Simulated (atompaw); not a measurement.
Cutoff test, Th, PAW (atompaw)

atompaw 4.2.0.5 input, output lines left out:

```
Th 90
GGA-PBE scalarrelativistic loggrid 2001 logderivrange -5 5 251
7 7 6 5 0 0
7 0 1.5
7 1 0
6 2 2.5
5 3 0
0 0 0
c
c
c
c
c
v
v
c
c
c
c
v
v
c
c
c
v
c
v
3
3.00 2.75 2.55 1.85
n
n
y
0.3
n
y
3.45
n
custom rrkj gramschmidtortho sinc
4 1 ultrasoft
2.95
3.00
3.00
3.00
3.00
3.00
3.00
2.10
```

The pseudo-atom Hamiltonian at the reference potential is diagonalised in spherical Bessel functions j_l(qr) that vanish at 20 bohr, with q² up to the cutoff. All-electron valence levels (Ry): 6s -3.3331, 7s -0.3096, 6p -1.6795, 7p -0.0852, 6d -0.2051, 5f -0.2426.

Q: How do the lowest levels (Ry) of each channel move with the cutoff, and are there ghosts?

A:

```json
{"cutoff (Ry)": "8", "s #1": "-3.3327", "s #2": "-0.3095", "p #1": "-1.6779", "p #2": "-0.0730", "d #1": "-0.2012", "f #1": "0.0012", "f #2": "0.0949", "Σ f·Δε (mRy)": "20.2"}
{"cutoff (Ry)": "10", "s #1": "-3.3329", "s #2": "-0.3096", "p #1": "-1.6792", "p #2": "-0.0782", "d #1": "-0.2045", "f #1": "-0.1911", "f #2": "0.0939", "Σ f·Δε (mRy)": "3.7"}
{"cutoff (Ry)": "12", "s #1": "-3.3331", "s #2": "-0.3096", "p #1": "-1.6793", "p #2": "-0.0829", "d #1": "-0.2050", "f #1": "-0.2355", "f #2": "0.0938", "Σ f·Δε (mRy)": "1.9"}
{"cutoff (Ry)": "15", "s #1": "-3.3331", "s #2": "-0.3096", "p #1": "-1.6795", "p #2": "-0.0850", "d #1": "-0.2050", "f #1": "-0.2422", "f #2": "0.0938", "Σ f·Δε (mRy)": "0.7"}
{"cutoff (Ry)": "18", "s #1": "-3.3331", "s #2": "-0.3096", "p #1": "-1.6795", "p #2": "-0.0850", "d #1": "-0.2050", "f #1": "-0.2423", "f #2": "0.0938", "Σ f·Δε (mRy)": "0.3"}
{"cutoff (Ry)": "21", "s #1": "-3.3331", "s #2": "-0.3096", "p #1": "-1.6795", "p #2": "-0.0851", "d #1": "-0.2051", "f #1": "-0.2424", "f #2": "0.0938", "Σ f·Δε (mRy)": "0.2"}
{"cutoff (Ry)": "400", "s #1": "-3.3331", "s #2": "-0.3097", "p #1": "-1.6795", "p #2": "-0.0851", "d #1": "-0.2051", "f #1": "-0.2426", "f #2": "0.0938", "Σ f·Δε (mRy)": "0.0"}
```

Result: no extra level below or beside the all-electron valence levels (s, p, d, f tested); 10 mRy is reached at 10 Ry and 1 mRy at 15 Ry.

Time and hardware: the atompaw run behind this took 11 s on one thread (processor not recorded).
